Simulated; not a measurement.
Reactions of C$_{3}$H$_{10}$OSi, SMILES `COCC[SiH3]`.

Computed with an electronic-structure code on PBE0-D4/def2-TZVP structures; ΔE is electronic, products minus reactants. CCSD(T)/CBS adds triple-zeta CCSD(T) − MP2 to the extrapolated MP2 energy (def2 sets, frozen cores). This one scheme is used for every species. Functionals use def2-TZVPP. Each species was taken in one conformer, which may not be the lowest.

```
                                   reaction  MP2/CBS(def2) (kJ/mol)  ωB97M-V (kJ/mol)  CCSD(T)/CBS(def2) (kJ/mol)
`COCC[SiH3]` + CH₃NH₂ → `CNCOC` + `C[SiH3]`                      -5                -9                          -5
              `COCC[SiH3]` → `CC(C)O[SiH3]`                    -157              -146                        -150
  `COCC[SiH3]` + `O=CO` → `COCCOC=O` + SiH₄                      76                67                          68
    `COCC[SiH3]` + H–F → `COCF` + `C[SiH3]`                      21                 0                          13
              `COCC[SiH3]` → `C[SiH2]C(C)O`                     -73               -67                         -68
           `COCC[SiH3]` → `CCOC` + `[SiH2]`                     248               224                         228
```

Largest T1 diagnostic: 0.016, for `O=CO`.

Wall times of runs on species here: PBE0-D4/def2-TZVP vibrational analysis (12 runs), 0.9 s to 5.2 min each. They ran on 2 to 4 threads of various AMD EPYC and Arm Neoverse processors (where recorded). Some shared hosts; development build.
